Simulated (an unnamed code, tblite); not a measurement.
Cost and result up the ladder for BMe2(k2-BH4) (C₂H₁₀B₂) (14 atoms). Total charge 0; singlet. Geometry: PBE0-D4/def2-SVP.

```xyz
14

B     0.031    0.049   -0.028
C     1.153   -0.250   -1.102
H     0.904    0.243   -2.057
H     1.313   -1.319   -1.301
H     2.113    0.185   -0.777
C    -0.340    1.532    0.380
H    -0.660    2.100   -0.509
H     0.552    2.052    0.768
H    -1.134    1.605    1.137
B    -0.835   -1.317    0.741
H    -0.548   -2.445    0.426
H    -1.689   -1.083    1.560
H    -1.110   -0.648   -0.338
H     0.252   -0.703    1.098
```

The unnamed code on 4 threads of AMD EPYC 7R43 on a shared host; xTB runs through tblite. Times are rough, summed over both states, and most runs start from the orbitals of an earlier one. PBE0-D4/def2-TZVP serves as the yardstick here, not as an exact answer. The other state is a triplet.

The xTB rows come from tblite.

xTB has no spin-polarisation term.

```csv
level,functions,wall time,vertical triplet (eV),difference from PBE0-D4/def2-TZVP (eV)
GFN2-xTB,26,-,5.98,-0.53
GFN1-xTB,36,-,6.64,0.13
PBE-D4/def2-TZVP,184,5.5 s,5.96,-0.54
PBE0-D4/def2-TZVP (with forces),184,6.6 s,6.51,0.00
r2SCAN-D4/def2-TZVP,184,9.6 s,6.18,-0.33
```
